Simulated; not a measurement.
Values are calculated unless marked as measured or tabulated.
The americium ion Am54+, configuration [Kr] 4d5. Code: a radial shooting solver on a logarithmic mesh with Libxc functionals. Model: scalar-relativistic Kohn-Sham, PBEsol, spin-polarised, spherical densities, finite nucleus; open shells are filled with parallel spins first (spin-orbit coupling, left out, can overturn this in heavy ions); Fermi nuclear charge, rms radius 5.9048 fm.

Normalised radial functions P(r) = r R(r), r in bohr:

```
   r/bohr * 4p down, o 4d down (the largest magnitude, 2.09, reaches the edge; | marks zero, & curves that meet)
0.0007715                             &
0.0009966                             &
 0.001277                             &
  0.00165                             &
 0.002114                             o*
 0.002731                             o*
   0.0035                             o*
 0.004521                             o *
 0.005793                             o  *
 0.007483                             o   *
 0.009589                             o    *
  0.01239                             |o     *
  0.01587                             |o       *
   0.0205                             | o        *
  0.02628                             |   o        *
  0.03394                             |      o    *
  0.04349                             |       * o
  0.05618                             |*            o
    0.072                     *       |                o
    0.093             *               |                o
   0.1192            *                |           o
    0.154                       *    o|
   0.1973              o              |           *
   0.2548   o                         |                         *
   0.3266   o                         |                          *
   0.4218            o                |                *
   0.5406                      o      |     *
   0.6983                           o |*
   0.8948                             &
    1.156                             &
    1.481                             &
```

4p down: eigenvalue -3616.1 eV, 2 radial nodes at r = 0.0576, 0.168 bohr, <r> = 0.297 bohr, 90 % of the charge inside 0.424 bohr. 4d down (empty): eigenvalue -3241.0 eV, 1 radial node at r = 0.152 bohr, <r> = 0.296 bohr, 90 % of the charge inside 0.430 bohr.

Run time: the run behind this took 0.18 s of wall time on one thread (processor not recorded).
